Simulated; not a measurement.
**What each rung costs, and what it gives**

Saddle point of CH5BCl2O, singlet (BHCl₂ ([Cl][BH][Cl]) + CH₄O ([CH3][OH]) → CH₃BCl₂O ([CH3][O][B]([Cl])[Cl]) + H₂; bonds formed: H2–H5; dative contacts that become bonds: B1–O6; bonds broken: B1–H2, H5–O6), PBE0-D4/def2-TZVP structure:

```xyz
10
angstrom
B -1.0906 0.4566 -0.0401
H -1.7367 -0.4334 0.7654
Cl -1.2689 -0.1490 -1.7182
Cl -1.7509 2.0750 0.3178
H -0.7374 -0.4837 0.9792
O 0.2545 0.2073 0.6164
C 1.3661 -0.3238 -0.1004
H 2.1537 -0.5096 0.6278
H 1.1053 -1.2495 -0.6162
H 1.7050 0.4101 -0.8317
```

Barriers are electronic and count from the start structure reached by relaxing down the imaginary mode.

Computed with an electronic-structure code (basis: as named in each row); correlated methods freeze the cores. B3LYP uses VWN-RPA correlation. Extrapolation: Hartree–Fock as exp(−7.88 √X), correlation as X^−2.97.

Times are rough, for one single point on 4 threads of a shared host (Arm Neoverse V1).

The estimate by CCSD(T) at an estimated basis limit (MP2 extrapolated from triple and quadruple zeta, plus CCSD(T) − MP2 in triple zeta) is 143.5 kJ/mol.

```
      method       basis  time (s)  barrier (kJ/mol)  method less estimate
          HF      STO-3G   under 1             343.0                 199.5
      PBE-D4      STO-3G   under 1             205.8                  62.3
       SPW92    def2-SVP   under 1              86.3                 -57.2
    B3LYP-D4       6-31G   under 1             168.4                  24.9
      PBE-D4    def2-SVP   under 1              99.7                 -43.8
     PBE0-D4    def2-SVP         1             118.8                 -24.6
       SPW92  def2-TZVPP         1              97.7                 -45.7
      PBE-D4  def2-TZVPP         2             109.3                 -34.1
     BLYP-D4  def2-TZVPP         2             121.7                 -21.7
    BHLYP-D4  def2-TZVPP         3             153.7                  10.2
    B3LYP-D4  def2-TZVPP         3             133.9                  -9.6
CAM-B3LYP-D4  def2-TZVPP         3             138.3                  -5.2
     PBE0-D4  def2-TZVPP         3             126.0                 -17.4
   r2SCAN-D4  def2-TZVPP         5             121.2                 -22.2
     wB97M-V    def2-SVP         5             127.5                 -15.9
     CCSD(T)    def2-SVP         5             136.9                  -6.6
  r2SCAN0-D4  def2-TZVPP         5             133.2                 -10.2
      B2PLYP  def2-TZVPP         6             136.9                  -6.6
    PBE-QIDH  def2-TZVPP         6             137.2                  -6.3
  RPA on PBE  def2-TZVPP         6             140.4                  -3.0
     wB97X-V  def2-TZVPP         8             138.7                  -4.7
     wB97M-V  def2-TZVPP         9             137.9                  -5.5
      B97M-V  def2-TZVPP        10             129.7                 -13.7
         MP2  def2-QZVPP        25             137.1                  -6.3
     CCSD(T)  def2-TZVPP       160             142.6                  -0.9
```

All methods are single points on the PBE0-D4 structures.

T1 diagnostic: at most 0.012.

The step is the kind of ligand exchange by which a precursor binds to a hydroxyl group, or is hydrolysed, in atomic layer deposition of oxides.

Labels in which every atom is bracketed show which atoms are joined, not bond orders.
